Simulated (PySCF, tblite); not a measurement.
Isomers of C4H8F2O2, one GFN2-xTB conformer each. Single-point energies are computed at PBE0/pcSseg-1 (PySCF, gas phase, no added dispersion term), electronic only.

Question: Rank them by PBE0/pcSseg-1 energy, lowest first (kJ/mol).
A. `[CH3:1][O:2][C@H:3]([CH2:4][F:5])[O:6][CH2:7][F:8]` with C1–O2–C3–C4 -75°, O2–C3–C4–F5 86°, O2–C3–O6–C7 -63°, C3–O6–C7–F8 -72°
B. `[CH3:1][O:2][CH:3]([O:4][CH3:5])[CH:6]([F:7])[F:8]` with C1–O2–C3–O4 -61°, O2–C3–O4–C5 172°, O2–C3–C6–F7 -145°
C. `[CH3:1][O:2][C:3]([F:4])([CH2:5][F:6])[O:7][CH3:8]` with C1–O2–C3–F4 -62°, O2–C3–C5–F6 -67°, O2–C3–O7–C8 51°
D. `[CH3:1][O:2][CH2:3][C:4]([F:5])([F:6])[O:7][CH3:8]` with C1–O2–C3–C4 -71°, O2–C3–C4–F5 -34°, C3–C4–O7–C8 180°
E. `[CH3:1][CH:2]([O:3][CH2:4][F:5])[O:6][CH2:7][F:8]` with C1–C2–O3–C4 -178°, C2–O3–C4–F5 -64°, C1–C2–O6–C7 -110°, C2–O6–C7–F8 70°
F. `[CH3:1][O:2][C@@H:3]([F:4])[C@H:5]([F:6])[O:7][CH3:8]` with C1–O2–C3–F4 72°, O2–C3–C5–F6 -176°, C3–C5–O7–C8 -171°

Answer: E (0.0), D (10.4), C (21.0), F (30.1), A (50.3), B (52.2).

As drawn, the highest has two fluorines on one carbon, which the lowest lacks. Neighbours about 10 kJ/mol apart or less (CC(OCF)OCF and COCC(F)(F)OC; COC(F)(CF)OC and CO[C@@H](F)[C@H](F)OC; CO[C@H](CF)OCF and COC(OC)C(F)F) can change places with a better method, another conformer or zero-point energy. GFN2-xTB itself gives, in the same order: 0.0, 9.6, 8.9, 30.8, 32.6, 53.2. Both levels put the same isomer lowest; measured from each level's own lowest isomer, the values differ by up to 17.7 kJ/mol (CO[C@H](CF)OCF: 32.6 against 50.3).

Q: Which frontier levels, dipoles and rotational constants go with these structures?

A: 
```
               SMILES  HOMO (eV, PBE0/pcSseg-1)  LUMO (eV)  dipole (D)     A, B, C (MHz)
           CC(OCF)OCF                     -8.58       1.54        1.07  2915, 1315, 1037
         COCC(F)(F)OC                     -7.70       1.64        1.66  4367, 1296, 1249
         COC(F)(CF)OC                     -8.27       1.54        1.55  2958, 1668, 1363
CO[C@@H](F)[C@H](F)OC                     -8.35       1.68        2.11  3287, 1340, 1007
       CO[C@H](CF)OCF                     -7.86       1.60        1.49  2922, 1243, 1024
         COC(OC)C(F)F                     -7.81       1.50        2.35  2714, 1541, 1234
```

Q: What happens when harmonic zero-point energies from GFN2-xTB frequencies are added?

A: 
```tsv
SMILES	ZPE (kJ/mol)	electronic (kJ/mol)	with ZPE (kJ/mol)
CC(OCF)OCF	319.5	0.0	0.0
COCC(F)(F)OC	316.9	10.4	7.8
COC(F)(CF)OC	316.4	21.0	17.9
CO[C@@H](F)[C@H](F)OC	316.9	30.1	27.5
CO[C@H](CF)OCF	318.8	50.3	49.6
COC(OC)C(F)F	317.2	52.2	49.9
```

The zero-point energies span 3.1 kJ/mol. The order is unchanged.

Wall-clock times with 16 atoms in the input: PBE0/pcSseg-1 NMR shielding in PySCF (6 runs), 19 to 86 s each. They ran on one thread of various AMD EPYC and Arm Neoverse processors. The hosts were shared with other jobs, which can slow a run.
